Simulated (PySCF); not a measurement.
methyl formate (C2H4O2), singlet, geometry from GFN2-xTB; WB97X/pcseg-1 (PySCF).

Starting point, a job that works:

The PySCF input:
```python
from pyscf import gto, scf, dft

mol = gto.M(
    atom='''
C    -0.91982122   -0.08309295    0.01210331
O    -0.73577669   -1.26344773    0.02384941
O     0.00784141    0.85748876   -0.01005908
H    -1.91236445    0.39813516    0.01878171
C     1.36046002    0.40713364   -0.02142447
H     1.98017944    1.29959769   -0.01906713
H     1.56131876   -0.20366968    0.86058411
H     1.55051574   -0.19063563   -0.91469422
''',
    basis='pcseg-1',
    verbose=4,
)

mf = dft.RKS(mol)
mf.xc = 'wb97x'
mf.kernel()
```

It converges to -228.96279 Eh.

Edit:
```diff
 mf.xc = 'wb97x'
+mf.grids.level = 0
 mf.kernel()
```

Problem. What happens when this is run?

Solution. grids.level = 0 is too coarse. The run ends without an error, but with the wrong result: -228.91579 Eh against -228.96279 Eh for the correct input (29.49 kcal/mol). Signs: electrons on the grid 31.984 in place of 32.000.

Edit:
```diff
 mf = dft.RKS(mol)
-mf.xc = 'wb97x'
+mf.xc = 'wb79x'
 mf.kernel()
```

Problem. What happens when this is run?

Solution. The functional is misspelt as wb79x. The program stops before any SCF cycle: `KeyError: "LibXCFunctional: name 'WB79X' not found."`.

Edit:
```diff
     basis='pcseg-1',
+    spin=1,
 )
```

Problem. Predict the outcome of the edited job.

Solution. spin was given the multiplicity 2S+1, but PySCF reads 2S. The program stops before any SCF cycle: `RuntimeError: Electron number 32 and spin 1 are not consistent`.

Edit:
```diff
     basis='pcseg-1',
+    spin=2,
 )
-mf = dft.RKS(mol)
+mf = dft.UKS(mol)
 mf.xc = 'wb97x'
```

Problem. What happens when this is run?

Solution. The spin was typed as 2, another state of the same parity. The run ends without an error, but with the wrong result: -228.75685 Eh against -228.96279 Eh for the correct input (129.2 kcal/mol). Signs: electrons (alpha, beta) 17, 15 in place of 16, 16; <S^2> 2.01 in place of 0.00.

Edit:
```diff
-O    -0.73577669   -1.26344773    0.02384941
+0    -0.73577669   -1.26344773    0.02384941
```

Problem. Predict the outcome of the edited job.

Solution. The element symbol of atom 2 was typed as 0. The program stops before any SCF cycle: `pyscf.lib.exceptions.BasisNotFoundError: Basis set not found for X in pcseg-1`.
